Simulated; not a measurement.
Reaction (redistribution): `CO[Si](F)(S)Cl` + `C[O][SnH]([NH2])[O]C` → `CO[Si](N)(F)Cl` + `C[O][SnH]([SH])[O]C`

Program: an electronic-structure code. Geometries: PBE0-D4/def2-TZVP. ΔE: electronic, gas phase. CBS: MP2 limit from def2 TZ/QZ plus the TZ coupled-cluster correction, frozen cores. Functionals use def2-TZVPP. B3LYP here is the variant with VWN-RPA as its local correlation; programs differ in this. def2 core potentials past Kr. For Sn outer-core shells are correlated without core-valence functions, which leaves a few kJ/mol of doubt a bond. Each species was taken in one conformer, which may not be the lowest.

Problem. Is it downhill or uphill in electronic energy at CCSD(T)/CBS, and by how much? (An estimate is asked.)

Solution. The calculation gave: Downhill: ΔE = -80.7 kJ/mol.

Problem. What do these levels give: B3LYP-D4, ωB97X-V, ωB97M-V, PBE0, HF/def2-QZVPP, CCSD/CBS(def2)? (An estimate is asked.)

Solution. The calculation gave: B3LYP-D4 -83.8, ωB97X-V -80.3, ωB97M-V -82.7, PBE0 -81.0, HF/def2-QZVPP -91.3, CCSD/CBS(def2) -82.8 kJ/mol.

Largest T1 diagnostic among the species: 0.014.

From PBE to PBE0 (25 % exact exchange), in def2-TZVPP and without D4, ΔE moves by −4.4 kJ/mol. In def2-TZVPP, CCSD(T) changes the Hartree–Fock value by +12.4 kJ/mol (the triples alone add +2.1 kJ/mol) and MP2 changes it by +12.1 kJ/mol.

Wall-clock times of runs on species here (10 to 15 atoms): PBE0-D4/def2-TZVPP single point (4 runs), 1.7 to 9.5 s each on 2 to 4 threads, plus one NVIDIA H100 GPU for 3 of the runs; PBE0-D4/def2-TZVP vibrational analysis, 2.9 min on 4 threads. They ran on AMD EPYC 7R13 or Arm Neoverse V2. The hosts and some GPUs were shared with other jobs. The program was a development build.
